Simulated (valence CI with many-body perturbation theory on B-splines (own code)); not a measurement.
Level structure of Ts110+

Level of theory: valence CI with perturbative core correlation (CI+MBPT): five valence electrons over a frozen Dirac-Fock core [He], a basis of 9 s, 9 p, 8 d, 6 f, 3 g, 1 h functions for each j, with the one-electron correlation potential Σ1 (screened to all orders), the two-electron term Σ2, the three-electron term Σ3, Breit, model QED; selected single and double excitations, second order for the rest, scaled by the run's own slope (own B-spline code, finite nucleus).

The last digits are not significant, and no measured levels were compared; by estimate large intervals hold to a few tenths of a per cent, small ones and those within an open d or f shell to about a per cent. Among the levels kept, up to 2300 cm⁻¹ of a level comes from second order outside the variational space, and about a tenth of that is noise between levels of different J, which matters for small intervals. The start configuration was taken from a lighter ion of the sequence.

Levels 1 to 41 of 41, with energies above the lowest level, (2s^2 2p1/2^2 2p3/2) J=3/2. "Leading %" is the weight of the configuration and term that name the level; weights of strongly mixed levels are sums over their largest components and can fall short, so below about 35 % the name and the second component can differ from the true leading terms, or belong to a minority configuration. In the jj column 3d3/2^4 stands for four electrons in 3d with j = 3/2. Lifetimes count E1, E2, E3, M1 and M2 decay at the calculated energies, and are blank where another channel may lead or the interval is too uncertain; long ones can be off by a factor of two.

```
No.  Configuration  Term    J  E (eV)  Leading %                      Leading jj  Lifetime     Second component
  1        2s2 2p3   2P°  3/2       0         50      2s^2 2p1/2^2 2p3/2 (100 %)               28 % 2s2 2p3 2D°
  2        2s2 2p3   4S°  3/2   14382         56      2s^2 2p1/2 2p3/2^2 (100 %)   46.2 fs     44 % 2s2 2p3 2D°
  3        2s2 2p3   2D°  5/2   14389        100      2s^2 2p1/2 2p3/2^2 (100 %)    214 fs                     
  4        2s2 2p3   2P°  1/2   14516        100      2s^2 2p1/2 2p3/2^2 (100 %)   85.4 fs                     
  5         2s 2p4    4P  5/2   14926         67      2s 2p1/2^2 2p3/2^2 (100 %)   1.91 fs       33 % 2s 2p4 2D
  6         2s 2p4    2S  1/2   15146         66      2s 2p1/2^2 2p3/2^2 (100 %)    590 as       23 % 2s 2p4 4P
  7         2s 2p4    2P  3/2   15151         55      2s 2p1/2^2 2p3/2^2 (100 %)    302 as       34 % 2s 2p4 2D
  8     2s2 2p2 3s    4P  1/2   20247         45         2s^2 2p1/2^2 3s (100 %)    361 as   33 % 2s2 2p2 3s 2S
  9     2s2 2p2 3p   2P°  1/2   20416         48      2s^2 2p1/2^2 3p1/2 (100 %)   24.8 fs  37 % 2s2 2p2 3p 4D°
 10     2s2 2p2 3p   2P°  3/2   24657         37      2s^2 2p1/2^2 3p3/2 (100 %)   3.45 fs  19 % 2s2 2p2 3p 4D°
 11     2s2 2p2 3d    2D  3/2   24807         44      2s^2 2p1/2^2 3d3/2 (100 %)    534 as   31 % 2s2 2p2 3d 4F
 12     2s2 2p2 3d    2D  5/2   25602         38      2s^2 2p1/2^2 3d5/2 (100 %)    102 as   17 % 2s2 2p2 3d 4D
 13        2s2 2p3   2P°  3/2   29015         50             2s^2 2p3/2^3 (99 %)   12.9 fs     28 % 2s2 2p3 2D°
 14         2s 2p4    4P  3/2   29421         88        2s 2p1/2 2p3/2^3 (100 %)    600 as        7 % 2s 2p4 2D
 15         2s 2p4    2D  5/2   29450         67        2s 2p1/2 2p3/2^3 (100 %)    609 as       33 % 2s 2p4 4P
 16         2s 2p4    2D  3/2   29618         59        2s 2p1/2 2p3/2^3 (100 %)    256 as       40 % 2s 2p4 2P
 17         2s 2p4    2P  1/2   29624         66        2s 2p1/2 2p3/2^3 (100 %)    254 as       34 % 2s 2p4 4P
 18            2p5   2P°  3/2   30240         99          2p1/2^2 2p3/2^3 (99 %)    205 as                     
 19     2s2 2p2 4s    4P  1/2   31665         45         2s^2 2p1/2^2 4s (100 %)    556 as   33 % 2s2 2p2 4s 2S
 20     2s2 2p2 4p   2P°  1/2   31726         48      2s^2 2p1/2^2 4p1/2 (100 %)    869 as  37 % 2s2 2p2 4p 4D°
 21     2s2 2p2 4p   2P°  3/2   33465         37      2s^2 2p1/2^2 4p3/2 (100 %)   4.01 fs  19 % 2s2 2p2 4p 4D°
 22     2s2 2p2 4d    2D  3/2   33524         44      2s^2 2p1/2^2 4d3/2 (100 %)    784 as   31 % 2s2 2p2 4d 4F
 23     2s2 2p2 4d    2D  5/2   33865         38      2s^2 2p1/2^2 4d5/2 (100 %)    232 as   17 % 2s2 2p2 4d 4D
 24     2s2 2p2 4f   2F°  5/2   33884         43      2s^2 2p1/2^2 4f5/2 (100 %)    433 as  29 % 2s2 2p2 4f 4G°
 25     2s2 2p2 4f   2F°  7/2   34036         39      2s^2 2p1/2^2 4f7/2 (100 %)    456 as  17 % 2s2 2p2 4f 2G°
 26     2s2 2p2 3s    4P  3/2   34694         88     2s^2 2p1/2 2p3/2 3s (100 %)    631 as    9 % 2s2 2p2 3s 2P
 27     2s2 2p2 3s    2D  5/2   34699         66     2s^2 2p1/2 2p3/2 3s (100 %)    570 as   34 % 2s2 2p2 3s 4P
 28     2s2 2p2 3s    2P  1/2   34713         67     2s^2 2p1/2 2p3/2 3s (100 %)    274 as   33 % 2s2 2p2 3s 4P
 29     2s2 2p2 3s    2D  3/2   34718         64     2s^2 2p1/2 2p3/2 3s (100 %)    287 as   36 % 2s2 2p2 3s 2P
 30     2s2 2p2 3p   4P°  1/2   34847         50  2s^2 2p1/2 2p3/2 3p1/2 (100 %)   23.1 fs  28 % 2s2 2p2 3p 4D°
 31     2s2 2p2 3p   4D°  3/2   34847         51  2s^2 2p1/2 2p3/2 3p1/2 (100 %)   24.5 fs  24 % 2s2 2p2 3p 2D°
 32     2s2 2p2 3p   2F°  5/2   34848         51  2s^2 2p1/2 2p3/2 3p1/2 (100 %)   27.7 fs  30 % 2s2 2p2 3p 2D°
 33     2s2 2p2 3p   2P°  3/2   34990         42   2s^2 2p1/2 2p3/2 3p1/2 (97 %)   7.42 fs  21 % 2s2 2p2 3p 2D°
 34      2s 2p3 3s   4P°  5/2   35169         50     2s 2p1/2^2 2p3/2 3s (100 %)    712 as   23 % 2s 2p3 3s 6S°
 35      2s 2p3 3s   2P°  3/2   35240         34      2s 2p1/2^2 2p3/2 3s (98 %)    296 as   20 % 2s 2p3 3s 4S°
 36      2s 2p3 3p    2D  5/2   35345         28  2s 2p1/2^2 2p3/2 3p1/2 (100 %)    199 as    19 % 2s 2p3 3p 4D
 37      2s 2p3 3p    4P  3/2   35358         30  2s 2p1/2^2 2p3/2 3p1/2 (100 %)    488 as    18 % 2s 2p3 3p 6P
 38      2s 2p3 3s   2P°  1/2   35369         44     2s 2p1/2^2 2p3/2 3s (100 %)    183 as   28 % 2s 2p3 3s 4D°
 39      2s 2p3 3s   2P°  3/2   35403         42      2s 2p1/2^2 2p3/2 3s (99 %)    298 as   20 % 2s 2p3 3s 4S°
 40      2s 2p3 3p    2P  1/2   35530         37  2s 2p1/2^2 2p3/2 3p1/2 (100 %)    139 as    19 % 2s 2p3 3p 4P
 41      2s 2p3 3p    2D  3/2   35531         37  2s 2p1/2^2 2p3/2 3p1/2 (100 %)    193 as    20 % 2s 2p3 3p 4F
```

The ionisation energy to 2s2 2p2 3P_0 of the next ion comes out as 44625 eV. All 41 levels together are meant to be complete up to 36241 eV.

Time and hardware: the calculation behind this took 20 s on one thread of Arm Neoverse V1. The host was shared with other jobs, which can slow a run.
